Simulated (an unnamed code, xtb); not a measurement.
One start, two levels: isotetrasilane (intended: SMILES [SiH3][SiH]([SiH3])[SiH3]), torsions set: Si1-Si2-Si3-H9 = 0 deg, Si1-Si2-Si4-H12 = 120 deg.

```xyz
14

Si    -2.2237    -0.1339     0.0205
Si     0.0106     0.4185     0.3744
Si     1.0172     1.2749    -1.5425
Si     1.2036    -1.3332     1.3316
H     -3.0226     0.9659    -0.5235
H     -2.3276    -1.2347    -0.9413
H     -2.9162    -0.5797     1.2323
H      0.0126     1.5193     1.3693
H      0.1130     1.3462    -2.6933
H      2.1377     0.4242    -1.9521
H      1.5658     2.6218    -1.3671
H      2.3262    -1.7970     0.5131
H      1.7705    -0.9984     2.6413
H      0.3332    -2.4938     1.5375
```
Charge 0, spin multiplicity 1.

With GFN2-xTB (xtb 6.7.1) the first stationary point (minimum) lies 0.33 kcal/mol below the start; the intended bonds are there; point group C1 (close to C3v, with one silyl group slightly twisted).

Problem. What does PBE0/def2-TZVP, restricted in the unnamed code give from the same start?

Solution. The same connectivity: the first stationary point (minimum) lies 4.27 kcal/mol below the start; the intended bonds are there; point group C3v.
Bonds (Å): Si1–Si2 2.341, Si1–H5 1.488, Si1–H6 1.488, Si1–H7 1.488, Si2–Si3 2.341, Si2–Si4 2.341, Si2–H8 1.493, Si3–H9 1.488, Si3–H10 1.488, Si3–H11 1.488, Si4–H12 1.488, Si4–H13 1.488, Si4–H14 1.488; angles (°): Si2–Si1–H5 110.7, Si2–Si1–H6 109.6, Si2–Si1–H7 110.6, H5–Si1–H6 108.6, H5–Si1–H7 108.7, H6–Si1–H7 108.6, Si1–Si2–Si3 110.2, Si1–Si2–Si4 110.3, Si1–Si2–H8 108.7, Si3–Si2–Si4 110.3, Si3–Si2–H8 108.7, Si4–Si2–H8 108.6, Si2–Si3–H9 110.6, Si2–Si3–H10 109.7 (the first ones only).  Bonds are judged by distance (1.2 times the sum of covalent radii, 1.32 for bridging hydrogen, 1.5 where pieces are held stiffly; atoms across a flat four-ring of two O, N, S or halogen bridges, and doubly bridged s-block atoms, are not joined).
